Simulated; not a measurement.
```yaml
crystal:
  periodic: [true, true, true]
  atoms:
    - {symbol: N, position_ang: [0.093222, -0.389696, 0.091521]}
    - {symbol: Al, position_ang: [1.624490, 1.185774, 0.428801]}
    - {symbol: Al, position_ang: [-0.887896, 1.626864, 0.197283]}
    - {symbol: Al, position_ang: [1.459310, -0.757568, -1.294583]}
    - {symbol: Al, position_ang: [-0.958443, 0.049644, -1.819484]}
    - {symbol: Al, position_ang: [0.293461, -0.434501, 2.034751]}
    - {symbol: Al, position_ang: [-1.624155, -1.280517, 0.361711]}
basis:
  gaussian: {orbitals: 6-31G, fitting: {mean_field: def2-universal-jkfit}}
total_charge: -1
hamiltonian: {xc: {name: SPW92}}
```

```sh
$ dft run in.yaml --threads 4 --pin off --events-out ev --progress --plain --max-ram 4787MiB
```

Shortened log:

```
Error: YAML parse error: error: line 2 column 3: crystal: missing field `lattice` (a structure is typed as `lattice` and `atoms`, a molecule's as `atoms` in Å alone, or read from a run's directory, `checkpoint`)
 --> <input>:2:3
1 | crystal:
2 |   periodic: [true, true, true]
3 |   atoms:
4 |     - {symbol: N, position_ang: [0.093222, -0.389696, 0.091521]}
```

What is wrong with this run?

The species is marked periodic without a cell. The input was rejected before any iteration.

Timing: the calculation behind this (7 atoms in its input) lasted 0.05 s of wall time on 4 threads of Arm Neoverse V2. The host was shared, and the program was a development build.
